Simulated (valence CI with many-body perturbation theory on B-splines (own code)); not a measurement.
# Hyperfine factors and g values of Cf²⁷⁺

Calculated by relativistic CI+MBPT: three valence electrons over a frozen Dirac-Fock core [Xe] 4f14, a basis of 9 s, 9 p, 10 d, 8 f, 5 g, 3 h, 1 i functions for each j, with the one-electron correlation potential Σ1 (screened to all orders), the two-electron term Σ2, the three-electron term Σ3, Breit, model QED; selected single and double excitations, second order for the rest (own B-spline code, finite nucleus).

No measured spectrum was set against this ion. As an estimate, large intervals hold to a few tenths of a per cent, small ones and those within an open d or f shell to about a per cent. Only levels of the ground parity were solved; by the run's estimate the other parity begins above the list, which can be wrong where configurations are misplaced.

A/g_I is the dipole constant over the nuclear g factor μ/I (μ in nuclear magnetons, uniformly magnetised nucleus), B/Q the quadrupole constant per barn. Both hold the static response of the core; the bare values leave it out. Large factors of s and p1/2 electrons are usually good to 5 to 10 %; those of open d and f shells near neutrality can be off by tens of per cent, and small factors of p3/2, d and f electrons come from cancelling terms and can be off by a factor of two or in sign, in half-filled shells by more. B is blank for J = 1/2, where it vanishes, and for nearly pure S terms. Energies count from the lowest level.

Levels are named by their leading jj configuration (3d3/2^4 stands for four electrons in 3d with j = 3/2), which in mixed levels can hold well under half, so a name can repeat and another be missing. Letters in brackets count levels of one name in rising energy.

```tsv
Level	E (cm⁻¹)	g	A/g_I (MHz)	A/g_I bare	B/Q (MHz/b)	B/Q bare
(5d3/2^3) J=3/2	0	0.722	19500	18200	-13800	-12700
(5d3/2^2 5d5/2) J=5/2 [a]	117390	1.059	9620	10200	-7530	-7030
(5d3/2^2 5d5/2) J=3/2	128760	1.184	6680	8070	-2350	-2130
(5d3/2^2 5d5/2) J=7/2	138410	1.046	10600	11200	5080	4440
(5d3/2^2 5d5/2) J=9/2	139260	1.041	11000	11600	14300	12700
(5d3/2^2 5d5/2) J=1/2	139530	1.828	-13500	-8840		
(5d3/2^2 5d5/2) J=5/2 [b]	184100	1.252	4790	6570	22300	20100
(5d3/2 5d5/2^2) J=7/2 [a]	253350	1.125	7240	8070	-2120	-2000
(5d3/2 5d5/2^2) J=9/2	263320	1.139	7540	8580	3210	2660
(5d3/2 5d5/2^2) J=3/2 [a]	271430	1.121	8680	9720	-13100	-11800
(5d3/2 5d5/2^2) J=1/2	277160	1.504	-6680	-4230		
(5d3/2 5d5/2^2) J=5/2 [a]	279540	1.298	858	2440	16100	14600
(5d3/2 5d5/2^2) J=11/2	282640	1.089	9020	9790	27900	25300
(5d3/2 5d5/2^2) J=5/2 [b]	297150	1.095	9630	10600	-5870	-5340
(5d3/2 5d5/2^2) J=7/2 [b]	298790	1.092	9300	10100	5990	5600
(5d3/2 5d5/2^2) J=3/2 [b]	337010	0.889	16600	16500	17900	16300
(5d5/2^3) J=9/2	398660	1.167	5830	6870	1870	1740
(5d5/2^3) J=3/2	423960	1.138	6420	7260	1210	1110
(5d5/2^3) J=5/2	444930	1.171	5800	6880	1730	1610
```

Cost: the run behind this took 76 s of wall time on one thread of Arm Neoverse V1. The host was shared, so the time is rough.
